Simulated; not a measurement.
Ideal-gas functions of CH4IInO (`O[CH2][InH][I]`) at 800 K and 1 bar, from a frequency run at PBE0-D4/def2-TZVP.

Molar mass 273.76 g/mol, point group C1 (symmetry number 1), electronic degeneracy 1, moments of inertia 171.398, 532.689, 696.719 u Å². Harmonic wavenumbers (cm⁻¹, unscaled): 72, 82, 184, 246, 346, 398, 463, 512, 708, 1083, 1164, 1237, 1382, 1476, 1844, 3003, 3111, 3758.

Use S(trans) = R[1.5 ln M + 2.5 ln T − 1.1517]; rotational temperatures θ = 24.2544 K / I; S(rot) = R[ln(√π/σ · √(T³/θAθBθC)) + 1.5]; for each mode x = 1.438777 ν̃/T, S = R[x/(eˣ − 1) − ln(1 − e⁻ˣ)] and H = RT x/(eˣ − 1); 1 cm⁻¹ = 0.0119627 kJ/mol; R = 8.31446 J/(mol·K).

Problem. By hand: the entropy, in J/(mol·K).

Solution. Translation 199.4. Rotation: θ = 0.1415, 0.0455, 0.0348 K, giving 135.5. Vibration, mode by mode: 25.32, 24.24, 17.55, 15.16, 12.39, 11.27, 10.07, 9.29, 6.85, 3.97, 3.54, 3.19, 2.60, 2.28, 1.35, 0.24, 0.20, 0.07, in all 149.6. Electronic 0.0. Sum 484.5 J/(mol·K).

Problem. By hand: H − E and G − E in kJ/mol, counted from the electronic energy.

Solution. Zero-point energy ½ × 21069 × 0.0119627 = 126.0; thermal vibration 54.2; translation, rotation and pV give 4 RT = 26.6. H − E = 206.8 kJ/mol, and G − E = 206.8 − 800 × 484.5/1000 = -180.8 kJ/mol.

Vibration gives 31 % of the entropy, 49.6 J/(mol·K) of it from the modes under 150 cm⁻¹: soft modes count most, and the harmonic formula is weakest for them. The sum counts one conformer and one mirror image; others add a mixing term.

Wall-clock times of runs on this molecule (8 atoms): PBE0-D4/def2-TZVP relaxation, 58 s; PBE0-D4/def2-TZVP vibrational analysis, 2.5 min. They ran on 2 threads of Intel Xeon Platinum 8488C. The hosts were shared, so the times are rough. The program was a development build.
